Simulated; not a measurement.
Reactions of CH5AlSe (`C[Se][AlH2]`).

Program: an electronic-structure code. Geometries: PBE0-D4/def2-TZVP. ΔE: electronic, gas phase. CCSD(T)/CBS is the MP2 limit (def2-TZVPP, def2-QZVPP) plus CCSD(T) − MP2 in def2-TZVPP, frozen cores. This one scheme is used for every species, atoms too. DFT in def2-TZVPP. No spin–orbit coupling; open shells (•) take unrestricted orbitals. Spin–orbit coupling would lower the free atoms: a little for Al, C; clearly for Se. def2 core potentials past Kr. For In, Se, Sn outer-core shells are correlated without core-valence functions, so the limit isn't a true one: a few kJ/mol of doubt a bond, and 10 to 20 or more in all where bonds break to atoms. Scalar relativity is left out up to krypton. One conformer a species, not always the lowest. Close contacts that the SMILES don't draw, and that count in the energies: Al···F 2.01 Å in `FC[SiH2][NH][AlH2]`.

```tsv
reaction	r2SCAN-D4 (eV)
`C[Se][AlH2]` + H₂ → `C[SeH]` + `[AlH3]`	1.18
`C[Se][AlH2]` + `C[SiH3]` → `C[SiH2][Se]C` + `[AlH3]`	0.69
`C[Se][AlH2]` → `[CH2]` (triplet) + `[AlH2][SeH]`	4.16
`C[Se][AlH2]` → Al• + C• + 5 H• + Se•	25.55
`C[Se][AlH2]` + `[InH3]` → `C[Se][InH2]` + `[AlH3]`	0.12
`C[Se][AlH2]` + HCl → `[AlH2][Cl]` + `C[SeH]`	-0.47
`C[Se][AlH2]` + `N[SiH2]CF` → `FC[SiH2][NH][AlH2]` + `C[SeH]`	-0.08
`C[Se][AlH2]` + `CC[O][SnH2][CH3]` → `[CH3][SnH2][O][AlH2]` + `CC[Se]C`	-0.74
`C[Se][AlH2]` + `[OH][AlH2]` → `[AlH2][O][AlH2]` + `C[SeH]`	-0.39
`C[Se][AlH2]` + SiH₄ → `[AlH2][Se][SiH3]` + CH₄	-1.31
```

Problem. Give the CCSD(T)/CBS values in the same order. (An estimate is asked.)

Solution. Computed: 1.14, 0.65, 4.40, 25.58, 0.04, -0.45, -0.09, -0.81, -0.39, -1.29 eV.

Largest T1 diagnostic: 0.018, for Al•.

Wall times of runs on species here (2 to 15 atoms): PBE0-D4/def2-TZVPP single point (22 runs), 0.05 to 16 s each on 2 to 4 threads, plus one NVIDIA H100 GPU for one of the runs; PBE0-D4/def2-TZVP vibrational analysis (19 runs), 0.15 s to 7.5 min each on 2 to 4 threads. They ran on various AMD EPYC and Arm Neoverse processors (where recorded). Some hosts and some GPUs were shared with other jobs. The program was a development build.
